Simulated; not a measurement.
Reactions of `BN(C)[SiH2][SiH3]`.

Isolated molecules relaxed with PBE0-D4/def2-TZVP; ΔE leaves out vibrations. CCSD(T)/CBS is the MP2 limit (def2-TZVPP, def2-QZVPP) plus CCSD(T) − MP2 in def2-TZVPP, frozen cores. This one scheme is used for every species. DFT in def2-TZVPP. For Ge outer-core shells are correlated without core-valence functions, which leaves a few kJ/mol of doubt a bond. Scalar relativity is left out up to krypton. One conformer a species, not always the lowest.

```
                                                                                 reaction  HF/CBS(def2) (eV)  PBE0-D4 (eV)  r2SCAN-D4 (eV)
`BN(C)[SiH2][SiH3]` + `S[SiH2][SiH2][GeH3]` → `BN(C)[SiH2]S` + `[SiH3][SiH2][SiH2][GeH3]`              -0.10         -0.11           -0.12
                                        `BN(C)[SiH2][SiH3]` + CH₄ → `BN(C)[SiH2]C` + SiH₄              -0.11          0.11            0.07
    `BN(C)[SiH2][SiH3]` + `C[O][GeH]([F])[F]` → `[F][GeH]([F])[O][SiH3]` + `BN(C)[SiH2]C`              -2.27         -1.86           -1.99
                          `BN(C)[SiH2][SiH3]` + `O[SiH3]` → `[SiH3]O[SiH2][SiH3]` + `BNC`              -0.89         -0.64           -0.68
                            `BN(C)[SiH2][SiH3]` + `C#CSS` → `C#CS[SiH3]` + `BN(C)[SiH2]S`              -1.70         -1.45           -1.51
                `BN(C)[SiH2][SiH3]` + `O[Si]1(F)CO1` → `CO[Si]1(F)CO1` + `BN[SiH2][SiH3]`               0.08          0.31            0.28
                                        `BN(C)[SiH2][SiH3]` + NH₃ → `BN(C)[SiH2]N` + SiH₄              -0.82         -0.48           -0.58
    `BN(C)[SiH2][SiH3]` + `O[SiH](F)[SiH2]Cl` → `BN(C)[SiH2]Cl` + `O[SiH](F)[SiH2][SiH3]`              -0.27         -0.25           -0.26
                 `BN(C)[SiH2][SiH3]` + `[OH][Ge][F]` → `[F][Ge][O][SiH3]` + `BN(C)[SiH3]`              -1.35         -0.79           -0.90
                  `BN(C)[SiH2][SiH3]` + `N[SiH2]CCl` → `BN(C)[SiH2]N` + `[SiH3][SiH2]CCl`              -0.07         -0.07           -0.08
```

Problem. Give the CCSD(T)/CBS values in the same order. (An estimate is asked.)

Solution. The program gave: -0.11, 0.02, -2.07, -0.64, -1.58, 0.32, -0.59, -0.25, -0.99, -0.05 eV.

Largest T1 diagnostic: 0.015, for `[OH][Ge][F]`.

Wall-clock times of runs on species here (4 to 15 atoms): PBE0-D4/def2-TZVPP single point (27 runs), 0.25 to 4.9 s each on 2 to 8 threads; r2SCAN-D4/def2-TZVPP single point (27 runs), 0.6 to 9 s each on 2 to 8 threads; CCSD(T)/def2-QZVPP single point (3 runs), 4.8 to 12 s each on 2 threads; PBE0-D4/def2-TZVP relaxation (27 runs), 0.85 s to 3.1 min each on 2 to 8 threads; CCSD(T)/def2-TZVPP single point (26 runs), 0.55 s to 18 min each on 2 to 8 threads; PBE0-D4/def2-TZVP vibrational analysis (21 runs), 1.7 s to 4.5 min each on 2 to 8 threads. They ran on various AMD EPYC, Arm Neoverse and Intel Xeon processors (where recorded). Some hosts were shared with other jobs. The program was a development build.
